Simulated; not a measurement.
Kinetic energies: the exact non-interacting value of the Kohn-Sham orbitals and orbital-free approximations, as 100 (|E| - |E exact|)/|E exact|, negative where the magnitude is too small. Species: H 1s1; B2+ [He] 2s1; Mn+ [Ar] 3d5 4s1; Cn [Rn] 5f14 6d10 7s2; Mo+ [Kr] 4d5. All-electron calculation, non-relativistic Kohn-Sham, r2SCAN, spin-polarised, spherical densities, point nucleus; meta-GGA in the generalised Kohn-Sham scheme. Program: a radial shooting solver on a logarithmic mesh with Libxc functionals. Every spin shell is full or empty, so the densities are truly spherical. Functionals are evaluated on that one density, not self-consistently.

| functional | H | B2+ | Mn+ | Cn | Mo+ |
|---|---|---|---|---|---|
| exact (hartree) | 0.500173 | 23.3769 | 1149.83 | 40936.9 | 3975.50 |
| Thomas-Fermi | -8.64 | -9.86 | -6.59 | -4.13 | -5.56 |
| von Weizsacker | 0.00 | -4.87 | -47.22 | -68.39 | -55.93 |
| TF + vW | +91.36 | +85.27 | +46.19 | +27.48 | +38.51 |
| LC94 | +2.00 | +0.50 | +0.02 | +0.05 | +0.09 |
| APBEK | +1.86 | +0.45 | +0.12 | +0.06 | +0.15 |
| revAPBEK | +2.75 | +1.29 | +0.40 | +0.17 | +0.35 |
| Thakkar | +2.21 | +0.72 | -0.35 | -0.86 | -0.49 |
| Pearson | -2.57 | -3.84 | -1.30 | -0.73 | -0.96 |
| LKT | +62.18 | +56.46 | +25.53 | +14.04 | +20.58 |
| PG1 | +54.80 | +49.11 | +20.37 | +10.91 | +16.22 |
| DePristo-Kress | +2.52 | +0.01 | -0.05 | -0.19 | -0.05 |
| Ernzerhof | +6.26 | +3.53 | -0.27 | -0.44 | -0.35 |

Timing: 5 timed runs behind this needed 0.05 to 0.45 s of wall time each (median 0.17 s), on one thread (processor not recorded).
